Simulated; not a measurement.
Reactions of C6H16Cl2HfN2 (`CC[N](CC)[Hf]([Cl])([Cl])[N](C)C`).

Computed with an electronic-structure code on PBE0-D4/def2-TZVP structures; ΔE is electronic, products minus reactants. CCSD(T)/CBS is the MP2 limit (def2-TZVPP, def2-QZVPP) plus CCSD(T) − MP2 in def2-TZVPP, frozen cores. This one scheme is used for every species. DFT in def2-TZVPP. def2 core potentials past Kr. For Hf outer-core shells are correlated without core-valence functions, which leaves a few kJ/mol of doubt a bond. One conformer a species, not always the lowest. Close contacts that the SMILES don't draw, and that count in the energies: H···Hf 2.69 Å in `CC[N](C)[Hf]([Cl])([Cl])[N](C)CC`.

```json
{"reaction": "`CC[N](CC)[Hf]([Cl])([Cl])[N](C)C` + `C[Si](C)(C)C` → `C[N](C)[Hf]([Cl])([Cl])[CH2][Si](C)(C)C` + `CCNCC`", "CCSD(T)/CBS(def2) (eV)": "1.00"}
{"reaction": "`CC[N](CC)[Hf]([Cl])([Cl])[N](C)C` + H₂O → `CC[N](CC)[Hf]([OH])([Cl])[N](C)C` + HCl", "CCSD(T)/CBS(def2) (eV)": "0.51"}
{"reaction": "`CC[N](CC)[Hf]([Cl])([Cl])[N](C)C` + H–F → `C[N](C)[Hf]([F])([Cl])[Cl]` + `CCNCC`", "CCSD(T)/CBS(def2) (eV)": "-0.94"}
{"reaction": "`CC[N](CC)[Hf]([Cl])([Cl])[N](C)C` → `CC[N](C)[Hf]([Cl])([Cl])[N](C)CC`", "CCSD(T)/CBS(def2) (eV)": "?"}
```

Fill in the missing values. (Best estimate.)

The program gave: `CC[N](CC)[Hf]([Cl])([Cl])[N](C)C` → `CC[N](C)[Hf]([Cl])([Cl])[N](C)CC`: -0.02 eV.

Largest T1 diagnostic: 0.014, for `C[N](C)[Hf]([F])([Cl])[Cl]`.

Wall times of runs on species here (2 to 28 atoms): CCSD(T)/def2-QZVPP single point (3 runs), 0.75 to 1.4 s each on 2 threads; CCSD(T)/def2-TZVPP single point (10 runs), 0.25 s to 18 min each on 2 to 11 threads, plus one NVIDIA H100 GPU for 6 of the runs. They ran on AMD EPYC 7R13 or Arm Neoverse V2 (where recorded). Some hosts and some GPUs were shared, so the times are rough. The program was a development build.
